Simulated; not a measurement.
All-electron atom: Rn77+ in [He] 2s2 2p5. Method: scalar-relativistic Kohn-Sham, r2SCAN, spin-polarised, spherical densities, finite nucleus; open shells are filled with parallel spins first (spin-orbit coupling, left out, can overturn this in heavy ions); meta-GGA in the generalised Kohn-Sham scheme; Fermi nuclear charge, rms radius 5.6915 fm; computed with a radial shooting solver on a logarithmic mesh with Libxc functionals.

Normalised radial functions P(r) = r R(r), r in bohr:

r           1s up    2s up   2p up
0.0007237  2.0402   0.7896  0.0187
0.000891   2.3671   0.9137  0.0262
0.001106   2.7518   1.0584  0.0373
0.001373   3.1843   1.2191  0.0529
0.00169    3.6453   1.3875  0.0741
0.002097   4.1666   1.5733  0.1050
0.002582   4.7012   1.7570  0.1468
0.003205   5.2748   1.9427  0.2072
0.003977   5.8426   2.1084  0.2915
0.004897   6.3509   2.2287  0.4029
0.006078   6.7932   2.2848  0.5601
0.007543   7.0919   2.2344  0.7713
0.009287   7.1849   2.0461  1.0374
0.01153    7.0222   1.6638  1.3893
0.01431    6.5551   1.0575  1.8226
0.01761    5.8146   0.2522  2.3096
0.02186    4.7926  -0.7832  2.8604
0.02691    3.6665  -1.8858  3.3816
0.0334     2.5008  -2.9824  3.8275
0.04146    1.4953  -3.8177  4.0670
0.05104    0.7813  -4.1780  4.0041
0.06335    0.3267  -3.9746  3.5823
0.07862    0.1065  -3.2368  2.8428
0.0968     0.0271  -2.2475  1.9775
0.1201     0.0045  -1.2541  1.1325
0.1491     0.0005  -0.5444  0.5166
0.1836     0.0000  -0.1825  0.1859
0.2278     0.0000  -0.0406  0.0457
0.2805     0.0000  -0.0062  0.0079
0.3482     0.0000  -0.0005  0.0008
0.4321     0.0000  0.0000  0.0000

1s up: eigenvalue -106764 eV, 0 radial nodes, <r> = 0.0150 bohr, 90 % of the charge inside 0.0276 bohr. 2s up: eigenvalue -25492 eV, 1 radial node at r = 0.0186 bohr, <r> = 0.0621 bohr, 90 % of the charge inside 0.0964 bohr. 2p up: eigenvalue -22824 eV, 0 radial nodes, <r> = 0.0566 bohr, 90 % of the charge inside 0.0920 bohr.

The calculation behind this took 0.07 s (wall time) on one thread (processor not recorded).
